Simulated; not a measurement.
Stepwise reaction of `[CH3][W]([CH3])(=[O])=[O]` with hydrogen fluoride, as a gas-phase model of exchange steps in deposition or etching. ΔE in kJ/mol; ΔG adds harmonic PBE0-D4 terms to CCSD(T)/CBS, at 1 bar.

Program: an electronic-structure code. Geometries: PBE0-D4/def2-TZVP. ΔE: electronic, gas phase. CCSD(T)/CBS is the MP2 limit (def2-TZVPP, def2-QZVPP) plus CCSD(T) − MP2 in def2-TZVPP, frozen cores. This one scheme is used for every species. DFT in def2-TZVPP. B3LYP here is the variant with VWN-RPA as its local correlation; programs differ in this. Elements past krypton have def2 core potentials. For W outer-core shells are correlated without core-valence functions, which leaves a few kJ/mol of doubt a bond.

```tsv
step	reaction	PBE-D4	B3LYP-D4	ωB97M-V	CCSD(T)/CBS	ΔG(500 K)
1	`[CH3][W]([CH3])(=[O])=[O]` + H–F → `[CH3][W](=[O])(=[O])[F]` + CH₄	-155.5	-160.6	-157.6	-145.1	-135.0
2	`[CH3][W](=[O])(=[O])[F]` + H–F → `[O]=[W](=[O])([F])[F]` + CH₄	-131.6	-134.6	-130.7	-115.6	-104.5
```

Question: By hand: ΔE of the 2 steps together at CCSD(T)/CBS.

Answer: (-145.1) + (-115.6) = -260.7 kJ/mol, or -130.3 kJ/mol a step.

In ΔE each step is higher than the one before. All are downhill at CCSD(T)/CBS. ΔG lies between -135.0 and -104.5 kJ/mol a step. PBE-D4 differs from CCSD(T)/CBS by -16.0 to -10.4 kJ/mol a step. Isolated molecules leave out the surface, adducts and barriers. Largest T1 diagnostic: 0.023.

Wall times of runs on species here (2 to 11 atoms): PBE-D4/def2-TZVPP single point (5 runs), 0.2 to 3.3 s each; CCSD(T)/def2-TZVPP single point (5 runs), 0.25 s to 6.9 min each. They ran on 2 to 4 threads of Arm Neoverse V1 or Intel Xeon Platinum 8488C (where recorded). Some hosts were shared, so the times are rough. The program was a development build.
